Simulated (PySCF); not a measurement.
C₄H₁₆Al₂N₂, singlet, at a GFN2-xTB geometry (such geometries of metal compounds can be far from the true shape); PBE/STO-3G (PySCF).

PySCF was given this input:
```python
from pyscf import gto, scf, dft

mol = gto.Mole()
mol.atom = '''
    Al    1.235544    0.024870   -0.443319
    Al   -1.227737   -0.129151    0.446881
    N    -0.111168    1.484782   -0.050720
    C    -1.264660    2.304348    0.328792
    C     0.909506    2.439134   -0.490828
    H    -1.010079    2.990488    1.143631
    H    -1.625470    2.893580   -0.521080
    H    -2.089199    1.663893    0.670655
    H     0.559846    3.022882   -1.349046
    H     1.174340    3.131776    0.315255
    H     1.821860    1.906736   -0.792627
    H     2.416124    0.134186    0.569885
    H     1.497488   -0.031744   -1.980554
    N     0.111296   -1.486479    0.050778
    C     0.581113   -2.221292    1.216139
    C    -0.238076   -2.360366   -1.059630
    H    -0.188513   -2.903212    1.594619
    H     1.481787   -2.801004    0.985260
    H     0.822565   -1.496441    1.999505
    H     0.626330   -2.944324   -1.394869
    H    -1.043668   -3.050574   -0.785371
    H    -0.580671   -1.734340   -1.889143
    H    -1.486153   -0.119648    1.985725
    H    -2.406281   -0.265657   -0.565394
'''
mol.basis = 'sto-3g'
mol.charge = 0
mol.spin = 0
mol.verbose = 4
mol.build()

mf = dft.RKS(mol)
mf.xc = 'pbe'
mf.DIIS = scf.EDIIS
mf.kernel()
```

It wrote (shortened):

```
PySCF version 2.14.0

[INPUT] verbose = 4
[INPUT] num. atoms = 24
[INPUT] num. electrons = 80
[INPUT] charge = 0
[INPUT] spin (= nelec alpha-beta = 2S) = 0
[INPUT] symmetry False subgroup None
[INPUT] Mole.unit = angstrom
[INPUT] Symbol           X                Y                Z      unit          X                Y                Z       unit  Magmom
[...]
nuclear repulsion = 582.09861123922
number of shells = 44
number of NR pGTOs = 192
number of NR cGTOs = 64
basis = sto-3g
ecp = {}

******** <class 'pyscf.dft.rks.RKS'> ********
method = RKS
initial guess = minao
damping factor = 0
level_shift factor = 0
DIIS = <class 'pyscf.scf.diis.EDIIS'>
diis_start_cycle = 1
diis_space = 8
diis_damp = 0
SCF conv_tol = 1e-09
SCF conv_tol_grad = None
SCF max_cycles = 50
direct_scf = True
direct_scf_tol = 1e-13
XC library pyscf.dft.libxc version 7.1.2
    S. Lehtola, C. Steigemann, M. J. T. Oliveira, and M. A. L. Marques,  SoftwareX 7, 1–5 (2018)
XC functionals = pbe
    J. P. Perdew, K. Burke, and M. Ernzerhof,  Phys. Rev. Lett. 77, 3865 (1996)
    J. P. Perdew, K. Burke, and M. Ernzerhof,  Phys. Rev. Lett. 78, 1396 (1997)
    J. P. Perdew, K. Burke, and M. Ernzerhof,  Phys. Rev. Lett. 77, 3865 (1996)
    J. P. Perdew, K. Burke, and M. Ernzerhof,  Phys. Rev. Lett. 78, 1396 (1997)
radial grids:
    Treutler-Ahlrichs [JCP 102, 346 (1995); DOI:10.1063/1.469408] (M4) radial grids

becke partition: Becke, JCP 88, 2547 (1988); DOI:10.1063/1.454033
pruning grids: <function nwchem_prune>
grids dens level: 3
symmetrized grids: False
atomic radii adjust function: <function treutler_atomic_radii_adjust>
small_rho_cutoff = 0
Set gradient conv threshold to 3.16228e-05
Initial guess from minao.
tot grids = 279568
init E= -746.909731164431
[...]
cycle= 1 E= -746.491328676679  delta_E= 0.418  |g|= 0.61  |ddm|=  5.7
[...]
cycle= 2 E= -746.397770559274  delta_E= 0.0936  |g|= 0.857  |ddm|= 1.99
[...]
cycle= 3 E= -746.601567221173  delta_E= -0.204  |g|= 0.164  |ddm|= 1.32
[...]
cycle= 4 E= -746.60156722994  delta_E= -8.77e-09  |g|= 0.164  |ddm|= 1.38e-07
[...]
cycle= 5 E= -746.60156725614  delta_E= -2.62e-08  |g|= 0.164  |ddm|= 4.12e-07
[...]
cycle= 6 E= -746.601567248901  delta_E= 7.24e-09  |g|= 0.164  |ddm|= 1.14e-07
[...]
cycle= 7 E= -746.601567252461  delta_E= -3.56e-09  |g|= 0.164  |ddm|= 5.59e-08
[...]
cycle= 8 E= -746.601567249029  delta_E= 3.43e-09  |g|= 0.164  |ddm|= 5.4e-08
[...]
cycle= 9 E= -746.601567248608  delta_E= 4.21e-10  |g|= 0.164  |ddm|= 6.62e-09
[...]
[...]
[...]
cycle= 23 E= -746.609526361556  delta_E= 3.02e-10  |g|= 0.0316  |ddm|= 2.73e-08
[...]
cycle= 24 E= -746.609526362462  delta_E= -9.06e-10  |g|= 0.0316  |ddm|= 6.84e-08
[...]
cycle= 25 E= -746.609526361896  delta_E= 5.66e-10  |g|= 0.0316  |ddm|= 4.58e-08
[...]
cycle= 26 E= -746.609526361557  delta_E= 3.39e-10  |g|= 0.0316  |ddm|= 5.13e-08
[...]
cycle= 27 E= -746.609438664612  delta_E= 8.77e-05  |g|= 0.0356  |ddm|= 0.00643
[...]
cycle= 28 E= -746.608879382939  delta_E= 0.000559  |g|= 0.0571  |ddm|= 0.112
[...]
cycle= 29 E= -746.609486278874  delta_E= -0.000607  |g|= 0.0351  |ddm|= 0.112
[...]
cycle= 30 E= -746.609804925866  delta_E= -0.000319  |g|= 0.0119  |ddm|= 0.0406
[...]
cycle= 31 E= -746.609804926083  delta_E= -2.17e-10  |g|= 0.0119  |ddm|= 4.34e-08
[...]
cycle= 32 E= -746.609804925588  delta_E= 4.96e-10  |g|= 0.0119  |ddm|= 1.07e-07
[...]
cycle= 33 E= -746.609804926083  delta_E= -4.96e-10  |g|= 0.0119  |ddm|= 1.02e-07
[...]
cycle= 34 E= -746.609804925926  delta_E= 1.57e-10  |g|= 0.0119  |ddm|= 3.2e-08
[...]
cycle= 35 E= -746.609804926033  delta_E= -1.07e-10  |g|= 0.0119  |ddm|= 6.25e-08
[...]
cycle= 36 E= -746.609646212557  delta_E= 0.000159  |g|= 0.0258  |ddm|= 0.0251
[...]
cycle= 37 E= -746.609585186942  delta_E= 6.1e-05  |g|= 0.0297  |ddm|= 0.0685
[...]
cycle= 38 E= -746.609745531793  delta_E= -0.00016  |g|= 0.0188  |ddm|= 0.0552
[...]
cycle= 39 E= -746.609836311595  delta_E= -9.08e-05  |g|= 0.00618  |ddm|= 0.0167
[...]
cycle= 40 E= -746.609836311332  delta_E= 2.63e-10  |g|= 0.00618  |ddm|= 1.18e-07
[...]
cycle= 41 E= -746.609836311117  delta_E= 2.15e-10  |g|= 0.00618  |ddm|= 1.63e-07
[...]
cycle= 42 E= -746.609836311297  delta_E= -1.8e-10  |g|= 0.00618  |ddm|= 1.4e-07
[...]
cycle= 43 E= -746.609836311084  delta_E= 2.14e-10  |g|= 0.00618  |ddm|= 9.2e-08
[...]
cycle= 44 E= -746.609836311338  delta_E= -2.55e-10  |g|= 0.00618  |ddm|= 1.21e-07
[...]
cycle= 45 E= -746.609743419901  delta_E= 9.29e-05  |g|= 0.0187  |ddm|= 0.028
[...]
cycle= 46 E= -746.609776502245  delta_E= -3.31e-05  |g|= 0.0155  |ddm|= 0.0409
[...]
cycle= 47 E= -746.609823199674  delta_E= -4.67e-05  |g|= 0.00921  |ddm|= 0.0264
[...]
cycle= 48 E= -746.609837775337  delta_E= -1.46e-05  |g|= 0.00581  |ddm|= 0.00453
[...]
cycle= 49 E= -746.609837774482  delta_E= 8.55e-10  |g|= 0.00581  |ddm|= 3.69e-07
[...]
cycle= 50 E= -746.609837775168  delta_E= -6.86e-10  |g|= 0.00581  |ddm|= 3.4e-07
SCF not converged.
SCF energy = -746.609837775168
```

The run did not converge; its last values are not results.
